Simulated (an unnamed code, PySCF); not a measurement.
Si(F)(Me)2(NH2) (C2H8FNSi), SMILES C[Si](C)(N)F. Atoms are numbered in the order given.

```xyz
13

C     -1.2964     0.9177    -0.9807
Si     0.0043     0.0006    -0.0114
C      1.7460     0.2768    -0.6137
N     -0.3478    -1.6836    -0.0335
F     -0.0516     0.6136     1.5157
H     -1.2888     0.6121    -2.0388
H     -2.3028     0.7225    -0.5758
H     -1.1243     2.0046    -0.9322
H      2.4704    -0.2857    -0.0025
H      1.8571    -0.0481    -1.6602
H      2.0157     1.3430    -0.5509
H      0.3276    -2.3547     0.3169
H     -1.2952    -2.0125     0.1209
```
Charge 0, spin multiplicity 1.

Geometry: ωB97X-D3(BJ)/def2-SVP. The structure was generated by enumeration, and PubChem lists no compound with its InChIKey, so it may never have been made. One conformer was computed; it need not be the lowest.

Two levels are set side by side: PBE-D3(BJ)/def2-SVP (unnamed code) and ωB97X-D3(BJ)/def2-SVP (PySCF). Each level has its own optimised geometry; the coordinates shown are those of the second. Frequencies come from the Hessian of PySCF at each geometry. Differences are taken from unrounded values.

```
quantity                            ωB97X-D3(BJ)  PBE-D3(BJ)  PBE-D3(BJ) minus ωB97X-D3(BJ)
----------------------------------  ------------  ----------  -----------------------------
mean bond length (Å)                       1.311       1.320                          0.009
bond C1–Si2 (Å)                            1.863       1.873                          0.010
bond Si2–C3 (Å)                            1.863       1.873                          0.010
bond Si2–N4 (Å)                            1.721       1.733                          0.012
bond Si2–F5 (Å)                            1.647       1.660                          0.013
bond C1–H6 (Å)                             1.101       1.108                          0.007
bond C1–H7 (Å)                             1.102       1.109                          0.007
bond C1–H8 (Å)                             1.102       1.109                          0.007
bond C3–H9 (Å)                             1.102       1.109                          0.007
bond C3–H10 (Å)                            1.101       1.108                          0.007
bond C3–H11 (Å)                            1.102       1.109                          0.007
bond N4–H12 (Å)                            1.015       1.023                          0.009
bond N4–H13 (Å)                            1.015       1.023                          0.009
highest harmonic wavenumber (cm⁻¹)          3713        3579                           -134
mean harmonic wavenumber (cm⁻¹)             1377        1329                            -48
zero-point energy (kcal/mol)               64.97       62.71                          -2.25
```

Exact exchange shortens and stiffens bonds; PBE has none. Differences between two approximate levels are no errors against the true value.
